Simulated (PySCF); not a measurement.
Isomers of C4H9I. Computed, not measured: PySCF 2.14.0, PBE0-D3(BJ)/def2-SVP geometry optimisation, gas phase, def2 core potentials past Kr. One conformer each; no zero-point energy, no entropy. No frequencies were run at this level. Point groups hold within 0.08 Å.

Question: Order them by energy at this level, lowest first, and give relative energies in kJ/mol.
A. `[CH3:1][CH2:2][CH2:3][CH2:4][I:5]` with C1–C2–C3–C4 180°, C2–C3–C4–I5 180°
B. t-butyl iodide (`IC(C)(C)C`)
C. `[CH3:1][CH:2]([CH3:3])[CH2:4][I:5]` with C1–C2–C4–I5 66°

Answer: B (0.0), C (10.7), A (15.7).

Neighbours about 10 kJ/mol apart or less (CC(C)CI and CCCCI) can change places with a better method, another conformer or zero-point energy.

```
   SMILES      E (Eh)  E rel (kJ/mol)  dipole (D)  point group        A, B, C (MHz)
CC(C)(C)I  -455.26937             0.0        2.34          C3v     4546, 1548, 1548
  CC(C)CI  -455.26531            10.7        2.02           C1    7459, 1082, 985.4
    CCCCI  -455.26340            15.7        2.12           Cs  15347, 727.2, 706.5
```

Timing: 3 timed runs behind this (PBE0-D3(BJ)/def2-SVP geometry optimisation; inputs of 14 atoms) took 36 to 78 s of wall time each, on one thread of various Arm Neoverse processors. The hosts were shared, so the times are rough.
